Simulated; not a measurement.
Species: PH, charge 0, triplet. PH (SMILES [PH], triplet).
B3LYP-D3(BJ)/def2-TZVP minimum from the program:
```xyz
2

P      0.0000     0.0000    -0.0893
H      0.0000     0.0000     1.3392
```
Charge 0, spin multiplicity 3.

Quantity: enthalpy of formation at 298 K (by atomisation, with harmonic B3LYP-D3(BJ) thermal terms and the atoms' measured values of the G2/97 table; no spin-orbit terms), in kJ/mol. Open shells are spin-unrestricted; no spin-orbit coupling. Correlated methods leave the cores frozen. Rows without X2C or -DK are non-relativistic. CBS(X,Y): correlation extrapolated as X^-3, Hartree-Fock from the larger set (Q,5: extrapolated as (X+1)exp(-9√X)). A bracket is a step between two methods taken in the basis named. 'core' is core correlation in cc-pwCVTZ (1s frozen past Ne), 'X2C' scalar relativity in cc-pVTZ-DK, both at CCSD(T). Full CI freezes restricted core orbitals, also for open shells; the composite that ends in it estimates full CI at the basis-set limit. For partners of very few electrons the exact lower level stands in for a higher one.

```json
[
 {"level": "HF/cc-pV(D+d)Z", "program": "unnamed code", "enthalpy of formation at 298 K (kJ/mol)": "335.2", "error against the last row": "97.7"},
 {"level": "MP2/cc-pV(D+d)Z", "program": "unnamed code", "enthalpy of formation at 298 K (kJ/mol)": "287.8", "error against the last row": "50.3"},
 {"level": "CCSD/CBS(cc-pV(Q+d)Z,cc-pV(5+d)Z)", "program": "unnamed code", "enthalpy of formation at 298 K (kJ/mol)": "240.0", "error against the last row": "2.5"},
 {"level": "CCSD(T)/cc-pV(T+d)Z", "program": "unnamed code", "enthalpy of formation at 298 K (kJ/mol)": "249.8", "error against the last row": "12.3"},
 {"level": "CCSDT(Q)/cc-pV(5+d)Z", "program": "unnamed code", "enthalpy of formation at 298 K (kJ/mol)": "239.5", "error against the last row": "2.0"},
 {"level": "CCSDTQ/cc-pV(D+d)Z", "program": "unnamed code", "enthalpy of formation at 298 K (kJ/mol)": "271.8", "error against the last row": "34.3"},
 {"level": "CCSD(T)/CBS(cc-pV(Q+d)Z,cc-pV(5+d)Z) + [CCSDT(Q) - CCSD(T)]/cc-pV(T+d)Z + [CCSDTQ - CCSDT(Q)]/cc-pV(D+d)Z + core + X2C", "program": "unnamed code", "enthalpy of formation at 298 K (kJ/mol)": "237.8", "error against the last row": "0.3"},
 {"level": "CCSD(T)/CBS(cc-pV(Q+d)Z,cc-pV(5+d)Z) + [CCSDT(Q) - CCSD(T)]/cc-pV(5+d)Z + [FCI - CCSDT(Q)]/cc-pV(T+d)Z + core + X2C", "program": "unnamed code", "enthalpy of formation at 298 K (kJ/mol)": "237.5", "error against the last row": "0.0"}
]
```
